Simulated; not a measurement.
Question: Am14+, 81 electrons, occupied as [Hg] 6p1. Calculated with a radial shooting solver on a logarithmic mesh with Libxc functionals: scalar-relativistic Kohn-Sham, exchange-only LDA, spin-polarised, spherical densities, point nucleus; open shells are filled with parallel spins first (spin-orbit coupling, left out, can overturn this in heavy ions). Some entries of the table are withheld. Estimate them.

orbital,occ.,eigenvalue (eV),<1/r> (bohr^-1)
1s up,1,-125820.5,130.6
1s down,1,-125820.4,130.6
2s up,1,-24022.75,30.77
2s down,1,-24022.70,30.77
2p up,3,-19756.59,25.16
2p down,3,-19756.52,25.16
3s up,1,-6316.702,11.30
3s down,1,-6316.644,11.30
3p up,3,-5142.725,9.734
3p down,3,-5142.663,9.734
3d up,5,-4178.408,8.998
3d down,5,-4178.349,8.998
4s up,1,-1823.647,4.946
4s down,1,-1823.559,4.946
4p up,3,-1440.487,4.308
4p down,3,-1440.393,4.308
4d up,5,-1074.152,3.893
4d down,5,-1074.051,3.893
4f up,7,-692.5217,3.558
4f down,7,-692.4205,3.559
5s up,1,-598.4597,2.282
5s down,1,-598.2388,2.283
5p up,3,-475.1393,1.974
5p down,3,-474.8730,1.975
5d up,5,-349.0280,1.691
5d down,5,-348.6139,1.693
6s up,1,(1),(2)
6s down,1,(3),(4)
6p up,1,-220.5107,0.9970
6p down,0,-218.6029,1.000

Answer: 
(1) 6s up eigenvalue (eV): -262.2678
(2) 6s up <1/r> (bohr^-1): 1.136
(3) 6s down eigenvalue (eV): -260.6744
(4) 6s down <1/r> (bohr^-1): 1.141

Cost: the run behind this took 0.34 s of wall time on one thread (processor not recorded).
